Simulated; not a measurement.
Sg+, 105 electrons, occupied as [Rn] 5f14 6d3 7s2 (the NIST ground configuration). Method: Dirac Kohn-Sham, revPBE, spin-unpolarised, spherical densities, finite nucleus; open shells fill j = l - 1/2 first; Fermi nuclear charge, rms radius 5.97 fm (estimated from 0.836 A^(1/3) + 0.57 fm); computed with a radial shooting solver on a logarithmic mesh with Libxc functionals.

Spin-orbit splittings of the eigenvalues, e(l+1/2) - e(l-1/2), with zeta = 2 splitting/(2l+1) and mean radii in bohr:

\begin{tabular}{lrrrrr}
shell & occ. & splitting (eV) & zeta (eV) & <r> j=l-1/2 & <r> j=l+1/2 \\ \hline
2p & 6 & 7970 & 5314 & 0.03523 & 0.04757 \\
3p & 6 & 1903 & 1268 & 0.1093 & 0.1313 \\
3d & 10 & 346.8 & 138.7 & 0.1122 & 0.1184 \\
4p & 6 & 529.7 & 353.2 & 0.2488 & 0.2897 \\
4d & 10 & 90.30 & 36.12 & 0.2820 & 0.2933 \\
4f & 14 & 25.91 & 7.403 & 0.2738 & 0.2791 \\
5p & 6 & 144.3 & 96.18 & 0.5181 & 0.6018 \\
5d & 10 & 20.97 & 8.386 & 0.6470 & 0.6741 \\
5f & 14 & 3.697 & 1.056 & 0.8528 & 0.8768 \\
6p & 6 & 25.09 & 16.72 & 1.182 & 1.441 \\
6d & 3 & 1.556 & 0.6226 & 2.095 & 2.254 \\
\end{tabular}

Timing: the calculation behind this took 0.24 s on one thread (processor not recorded).
